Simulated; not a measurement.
At42+, 43 electrons, occupied as [Kr] 4d7. Calculated with a radial shooting solver on a logarithmic mesh with Libxc functionals: non-relativistic Kohn-Sham, TPSS, spin-polarised, spherical densities, point nucleus; open shells are filled with parallel spins first (spin-orbit coupling, left out, can overturn this in heavy ions); meta-GGA in the generalised Kohn-Sham scheme; relativity is left out, which matters for an element this heavy.

Normalised radial functions P(r) = r R(r), r in bohr:

```
   r/bohr * 4s down, o 4p up, + 4p down (the largest magnitude, 1.99, reaches the edge; | marks zero, & curves that meet)
  0.00108                             & *
 0.001217                             & *
 0.001373                             & *
 0.001547                             &  *
 0.001745                             &  *
 0.001967                             &  *
 0.002218                             &   *
 0.002501                             &   *
  0.00282                             &   *
 0.003179                             &    *
 0.003585                             |&   *
 0.004074                             |&   *
 0.004593                             |&    *
 0.005179                             |&    *
 0.005839                             |&     *
 0.006584                             | &    *
 0.007423                             | &    *
  0.00837                             | &    *
 0.009437                             |  &   *
  0.01064                             |  &   *
    0.012                             |   &  *
  0.01353                             |    &*
  0.01525                             |    *&
   0.0172                             |   *  &
  0.01939                             | *     &
  0.02186                             |*       &
  0.02465                            *|         &
  0.02779                         *   |          &
  0.03133                       *     |          &
  0.03533                     *       |           &
  0.03983                   *         |          &
  0.04491                  *          |          &
  0.05063                 *           |        &
  0.05709                  *          |      &
  0.06437                    *        |   &
  0.07258                       *     &
  0.08183                         &  *|
  0.09226                    &        |   *
    0.104                &            |        *
   0.1173             &               |            *
   0.1322            &                |               *
   0.1491              &              |                *
   0.1681                 &           |             *
   0.1911                        &    |       *
   0.2154                             *  &
   0.2429                    *        |          &
   0.2739           *                 |                  &
   0.3088     *                       |                       &
   0.3482  *                          |                          &
   0.3925  *                          |                         &
   0.4426      *                      |                      &
    0.499           *                 |                 &
   0.5626                 *           |           &
   0.6344                      *      |       &
   0.7153                         *   |   &
   0.8064                           * | &
   0.9093                            *|&
    1.025                             &
    1.156                             &
```

4s down: eigenvalue -2421.0 eV, 3 radial nodes at r = 0.0226, 0.0848, 0.216 bohr, <r> = 0.371 bohr, 90 % of the charge inside 0.522 bohr. 4p up: eigenvalue -2319.7 eV, 2 radial nodes at r = 0.0725, 0.207 bohr, <r> = 0.367 bohr, 90 % of the charge inside 0.522 bohr. 4p down: eigenvalue -2310.8 eV, 2 radial nodes at r = 0.0724, 0.207 bohr, <r> = 0.367 bohr, 90 % of the charge inside 0.522 bohr.

Time and hardware: the run behind this took 0.14 s (wall time) on one thread (processor not recorded).
